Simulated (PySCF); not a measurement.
ClPb (SMILES [Cl][Pb+]), charge +1, singlet, at a GFN2-xTB geometry (such geometries of metal compounds can be far from the true shape) (core potentials on Pb).

Here is a job for PySCF.
```python
from pyscf import gto, scf, dft

mol = gto.Mole()
mol.atom = '''
    Pb   -0.00000000   -0.00000000   -0.40772011
    Cl    0.00000000    0.00000000    1.96664995
'''
mol.basis = 'def2-sv(p)'
mol.ecp = {'Pb': 'def2-sv(p)'}
mol.charge = 1
mol.verbose = 4
mol.build()

mf = dft.RKS(mol)
mf.xc = 'camb3lyp'
mf.kernel()
mf.analyze()
```

Problem. What does this run give for the number of basis functions, HOMO-LUMO gap, HOMO energy, nuclear repulsion energy, total energy?

Solution. 
The number of basis functions is 44. The HOMO-LUMO gap is 7.88 eV. The HOMO energy is -15.84 eV and the nuclear repulsion energy comes out as 83.3536 Eh. The total energy comes out as -652.6834 Eh.
